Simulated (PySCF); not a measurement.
From one molecule to another.

First species: 3,3,3-trichloro-2-methyl-1-propene, C4H5Cl3.
Cartesian coordinates in Å at the GFN2-xTB level; atoms count from 1:
```xyz
12
C4H5Cl3 angstrom
C     -0.0062    1.5361   -0.3994
C     -0.0426    0.2603   -0.0475
C     -1.1776   -0.3426    0.7222
C      1.0580   -0.7009   -0.3901
Cl     1.7520   -1.3985    1.1052
Cl     0.4128   -2.0486   -1.3753
Cl     2.3950    0.0214   -1.3012
H      0.8085    1.9681   -0.9514
H     -0.8129    2.1972   -0.1367
H     -0.8224   -0.7536    1.6650
H     -1.9296    0.4126    0.9271
H     -1.6338   -1.1522    0.1560
```

Second species: C₆H₈OS.
Structure used (GFN2-xTB), in Å, numbered top down from 1:
```
atom  x, y, z in Å
C1    -2.3347    0.3215    0.2823
C2    -1.1599   -0.4151   -0.2540
S3    -1.1650   -1.1164   -1.7205
C4     0.0480   -0.3812    0.6138
C5     1.3682   -0.9866    0.1049
C6     2.0185    0.4087    0.0917
C7     0.7249    0.9998    0.5800
O8     0.3241    2.0949    0.8319
H9    -2.0325    1.3392    0.5401
H10   -2.6985   -0.1513    1.1951
H11   -3.1391    0.3518   -0.4473
H12   -0.2229   -0.6528    1.6368
H13    1.2722   -1.4419   -0.8777
H14    1.8250   -1.6958    0.7896
H15    2.3135    0.7795   -0.8889
H16    2.8506    0.5548    0.7783
```

Levels: PBE0/def2-SVPD for dipole moment, HOMO energy, LUMO energy, HOMO–LUMO gap, static isotropic polarisability and electronic spatial extent ⟨r²⟩ about the centre of nuclear charge; TDDFT PBE0/def2-SVPD for lowest singlet excitation; TDA PBE0/def2-SVPD for lowest triplet excitation (Tamm–Dancoff); GFN2-xTB for rotational constant A and rotational constant C. Geometries: GFN2-xTB. All species are isolated and taken at one optimised geometry, non-relativistic unless stated. Electronic properties by PySCF.

Dipoles, sizes and rotational constants follow the conformer. The torsions of the flexible species, by atom-mapped SMILES:
- `[CH2:1]=[C:2]([CH3:3])[C:4]([Cl:5])([Cl:6])[Cl:7]`: C1–C2–C4–Cl5 121°
- `[CH3:1][C:2](=[S:3])[C@H:4]1[CH2:5][CH2:6][C:7]1=[O:8]`: C1–C2–C4–C5 -174°

| property | column X | column Y |
| --- | --- | --- |
| dipole moment | 2.12 D | 2.57 D |
| HOMO energy | -8.15 eV | -6.50 eV |
| LUMO energy | -1.11 eV | -2.19 eV |
| HOMO–LUMO gap | 7.04 eV | 4.31 eV |
| lowest singlet excitation | 6.09 eV | 2.62 eV |
| lowest triplet excitation (Tamm–Dancoff) | 4.13 eV | 2.15 eV |
| static isotropic polarisability | 89.9 au | 93.5 au |
| electronic spatial extent ⟨r²⟩ about the centre of nuclear charge | 1191 bohr² | 1136 bohr² |
| rotational constant A | 1.503 GHz | 2.587 GHz |
| rotational constant C | 1.237 GHz | 1.072 GHz |

Which column belongs to which species?

Column X is the first species and column Y the second. The first has 12 atoms and 80 electrons, the second 16 and 68.

How does each property change from the first species to the second?

dipole moment +0.45 D; HOMO energy +1.65 eV; LUMO energy -1.08 eV; HOMO–LUMO gap -2.73 eV; lowest singlet excitation -3.47 eV; lowest triplet excitation (Tamm–Dancoff) -1.98 eV; static isotropic polarisability +3.6 au; electronic spatial extent ⟨r²⟩ about the centre of nuclear charge -55 bohr²; rotational constant A +1.084 GHz; rotational constant C -0.165 GHz.

On the first: No computed singlet falls in the visible range (750 to 380 nm, 1.65 to 3.26 eV); S1 lies 2.83 eV above its blue end. A dipole of 2.12 D is allowed in Cs, and pure rotational transitions are dipole-allowed.

On the second: 1 of the 8 computed singlets lies in the visible range (750 to 380 nm, 1.65 to 3.26 eV), with an oscillator strength of 0.001.

Cost: of two timed runs behind this (TDDFT PBE0/def2-SVPD; inputs of 12 to 16 atoms), the shorter needed 41 s of wall time and the longer 84 s, on one thread of Arm Neoverse V1 or Intel Xeon at 2.5 GHz. The hosts were shared, so the times are rough.
